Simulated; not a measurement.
`CN1C=CC(=C/C=C/c2scc[s+]2)C=C1`. Charge 1, multiplicity 1. Geometry PBE-D4/def2-SVP.

```xyz
27

C     5.0894    0.5527   -1.2486
N     3.7733    0.2999   -0.6513
C     2.6324    0.4544   -1.3973
C     1.3802    0.2753   -0.8535
C     1.2137   -0.0819    0.5260
C    -0.0426   -0.2966    1.1627
C    -1.2942   -0.1924    0.5650
C    -2.5092   -0.4280    1.2367
C    -3.7787   -0.3286    0.6620
S    -4.0875    0.1266   -1.0019
C    -5.8246    0.0071   -0.9074
C    -6.3515   -0.3573    0.2889
S    -5.2263   -0.6639    1.5827
C     2.4327   -0.2253    1.2662
C     3.6615   -0.0341    0.6736
H     5.3507    1.6281   -1.1742
H     5.8558   -0.0436   -0.7214
H     5.0783    0.2545   -2.3129
H     2.7802    0.7258   -2.4520
H     0.5135    0.4085   -1.5146
H    -0.0071   -0.5755    2.2289
H    -1.3513    0.0900   -0.5019
H    -2.4685   -0.7172    2.2998
H    -6.4028    0.2340   -1.8144
H    -7.4239   -0.4722    0.5015
H     2.4014   -0.4989    2.3305
H     4.6050   -0.1416    1.2269
```

The restricted singlet is unstable towards broken spin symmetry in Hartree–Fock (as tested in another run); at HF/STO-3G this wasn't settled.

(1) Estimate the orbital energies around the gap (eV) with HF/STO-3G, PBE-D4/def2-SVP, PBE-D4/def2-TZVP, r2SCAN-D4/def2-TZVP, PBE0-D4/def2-SVP.

Results:

(1) 
| orbital | HF/STO-3G | PBE-D4/def2-SVP | PBE-D4/def2-TZVP | r2SCAN-D4/def2-TZVP | PBE0-D4/def2-SVP |
| --- | --- | --- | --- | --- | --- |
| HOMO−5 | -13.18 | -11.52 | -11.47 | -11.75 | -12.81 |
| HOMO−4 | -13.04 | -10.99 | -10.97 | -11.22 | -12.24 |
| HOMO−3 | -12.91 | -10.52 | -10.51 | -10.72 | -11.70 |
| HOMO−2 | -11.83 | -10.43 | -10.39 | -10.66 | -11.56 |
| HOMO−1 | -10.88 | -9.68 | -9.66 | -9.85 | -10.72 |
| HOMO | -7.94 | -7.88 | -7.88 | -7.98 | -8.60 |
| LUMO | -0.37 | -6.35 | -6.38 | -6.33 | -5.86 |
| LUMO+1 | 2.71 | -5.13 | -5.20 | -5.03 | -4.26 |
| LUMO+2 | 3.21 | -4.55 | -4.64 | -4.47 | -3.68 |
| LUMO+3 | 5.10 | -4.40 | -4.55 | -4.35 | -3.37 |
| LUMO+4 | 6.90 | -4.25 | -4.51 | -4.30 | -3.18 |
| LUMO+5 | 6.99 | -2.81 | -3.21 | -2.83 | -1.75 |

Timing: 5 timed runs behind this (inputs of 27 atoms) took 1.9 to 30 s of wall time each (median 17 s), on 4 threads of Intel Xeon at 2.7 GHz. Among them: PBE-D4/def2-SVP single point, 8 s; PBE0-D4/def2-SVP single point, 17 s; PBE-D4/def2-TZVP single point, 27 s; r2SCAN-D4/def2-TZVP single point, 30 s. Launch command: `dft run in.yaml --threads 4 --pin off --events-out ev --progress --plain --max-ram 9574MiB`. Each time covers all that its run computed. The hosts were shared, so the times are rough. The program was a development build.
